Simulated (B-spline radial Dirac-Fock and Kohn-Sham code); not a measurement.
## Core and valence levels of Sg⁹⁹⁺

System: the Sg⁹⁹⁺ ion in the configuration [He] 2s2 2p3 (predicted ground configuration); nuclear rms radius 5.9666 fm (A = 269).

The run's input, task.json:

```json
{"items": [{
  "Z": 106,
  "q": 99,
  "cfg": [[1, 0, 2], [2, 0, 2], [2, 1, 3]],
  "A": 269,
  "rrms": 5.9666,
  "do": ["binding"]
}]}
```

Command: `python xray_run.py task.json out`

Method: multi-electron Dirac-Fock with separately optimised hole states, Breit and Lamb-shift corrections added in first order. Computed with a B-spline atomic structure program. The model has no electron correlation. Energies are counted from the vacuum level.

All terms are in eV, carry their sign (relaxation lowers the binding energy) and add up to the binding energy; ⟨r⟩ is the mean radius of the orbital in the initial state.

```tsv
subshell	−ε (Koopmans)	relaxation	Gaunt	retardation	QED	binding energy	⟨r⟩ (bohr)
K	179773.0	-21.55	-720.56	39.88	-434.36	178636.5	0.011
L1	45186.6	-2.24	-94.04	7.32	-84.03	45013.7	0.044
L2,3	38995.9	-2.30	-104.51	22.39	-14.95	38896.6	0.046
```

For the deepest level, K (1s), the Breit terms make up -0.381 % of the binding energy, QED -0.243 % and orbital relaxation -0.012 %.

Going to the tabulated ground configuration of the next ion removes an electron from L2,3 (2p), computed at 38896.6 eV. NIST lists 36100 ± 500 eV as the ionisation energy of this species (theoretical), -2796.57 eV from the computed value. Where a p, d or f shell is open in either ion the computed value averages over both j values and all terms, while the table refers to the lowest levels; that difference holds spin-orbit splitting (largest in heavy or highly charged ions), term energies where several electrons share open shells, and correlation, and it can reach 10 % or more.
